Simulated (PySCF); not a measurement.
# Nuclear quadrupole coupling in `C=CCP(CO)CC#N`

Species: C₆H₁₀NOP.
Structure used (GFN2-xTB), in Å, numbered top down from 1:
```
atom  x, y, z in Å
C1     2.866    0.821   -0.332
C2     2.228   -0.212    0.189
C3     0.934   -0.743   -0.320
P4    -0.423   -0.468    0.937
C5    -1.850   -1.084   -0.118
O6    -1.815   -2.485   -0.212
C7    -0.678    1.368    0.609
C8    -1.868    1.813    1.271
N9    -2.830    2.141    1.795
H10    2.493    1.344   -1.198
H11    3.797    1.179    0.074
H12    2.627   -0.718    1.059
H13    0.990   -1.828   -0.454
H14    0.661   -0.283   -1.274
H15   -2.796   -0.728    0.315
H16   -1.768   -0.706   -1.142
H17   -2.004   -2.865    0.653
H18    0.186    1.905    1.009
H19   -0.761    1.557   -0.466
```

Field gradients from the PBE0/pcSseg-1 density (PySCF, non-relativistic), principal values in atomic units, ordered |Vxx| ≤ |Vyy| ≤ |Vzz|:

```
atom     Vxx     Vyy      Vzz
  O6  0.0547  1.9035  -1.9582
  N9  0.4577  0.4966  -0.9543
```

Task: Find the asymmetry η = (Vxx − Vyy)/Vzz and the couplings χ = eQV/h (234.96 MHz × Q in barn × V in au), with Q(17O) = −0.0256 b, Q(14N) = 0.02044 b.

Result: 
```csv
atom,environment,nucleus,η,χzz (MHz),χxx (MHz),χyy (MHz)
O6,alcohol oxygen,17O,0.94,11.78,-0.33,-11.45
N9,nitrile nitrogen,14N,0.04,-4.583,2.198,2.385
```

The gradient is axial or nearly so (η below 0.05) at N9. At O6 η is above 0.9: Vyy and Vzz are nearly equal in size and opposite in sign, so a small change could swap them and flip the sign of χzz. The tensor is traceless: Vxx + Vyy + Vzz = 0.

Task: What is Vzz at O6 in SI units (1 au = 9.71736 × 10²¹ V/m²)?

Result: -1.9582 au = -19.028 × 10²¹ V/m².

Task: And the gradient at the other heavy atoms, for which no coupling is worked out here?

Result: 
```
atom                     environment  Vzz (au)     η
  C1            terminal =CH2 carbon     0.290  0.42
  C2                alkene CH carbon     0.328  0.60
  C3  sp3 carbon bound to phosphorus     0.086  0.81
  P4            phosphine phosphorus    -1.442  0.34
  C5          carbinol carbon (C–OH)     0.318  0.49
  C7  sp3 carbon bound to phosphorus     0.143  0.64
  C8                  nitrile carbon    -0.389  0.02
```

Were the hydrogens deuterons (Q(2H) = 0.00286 b), χzz would run from 189 kHz (H15) to 311 kHz (H17).

Geometry: GFN2-xTB, one conformer, isolated molecule. GFN2-xTB bond lengths can be off by several hundredths of an ångström, more for odd bonds, and the gradients follow them. The small basis limits the accuracy of the gradients.

The PBE0/pcSseg-1 NMR shielding run behind this (19 atoms in its input) took 36 s of wall time on one thread of Arm Neoverse V1, with a peak memory of 0.94 GiB. The host was shared with other jobs.
